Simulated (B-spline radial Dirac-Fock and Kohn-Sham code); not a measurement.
What relativity does to the binding energies of Ac³⁺

System: actinium as Ac³⁺ in the configuration 1s2 2s2 2p6 3s2 3p6 3d10 4s2 4p6 4d10 4f14 5s2 5p6 5d10 6s2 6p6.

Both columns are ΔSCF binding energies of the configuration average from a B-spline atomic structure program: non-relativistic Hartree-Fock with a point nucleus, and Dirac-Fock with a finite nucleus and the Coulomb interaction alone, averaged over the two j levels with weights 2j+1.

```
shell  Hartree-Fock (eV)  Dirac-Fock (eV)  shift (eV)  shift (%)
   1s            94350.2         107437.7   +13087.44     +13.87
   2s            16388.3          19971.9    +3583.63     +21.87
   2p            15810.6          17035.6    +1225.07      +7.75
   3s             4145.9           5058.8     +912.91     +22.02
   3p             3866.2           4212.6     +346.35      +8.96
   3d             3349.3           3317.6      -31.73      -0.95
   4s             1070.7           1311.2     +240.48     +22.46
   4p              942.4           1027.0      +84.56      +8.97
   4d              705.3            690.8      -14.46      -2.05
   4f              377.0            342.0      -35.04      -9.29
   5s              257.9            310.1      +52.22     +20.25
   5p              207.4            220.8      +13.40      +6.46
   5d              118.7            111.0       -7.68      -6.47
   6s              61.33            70.62       +9.29     +15.15
   6p              45.05            46.39       +1.34      +2.99
```

Relativity binds 1s, 2s, 2p, 3s, 3p, 4s, 4p, 5s, 5p, 6s, 6p more strongly, among those listed most of all 4s in relative terms, and 3d, 4d, 4f, 5d more weakly, because the contracted s and p shells screen the nucleus better.

Values without a named source are computed, but for edge energies of neutral atoms, which are taken from tables.
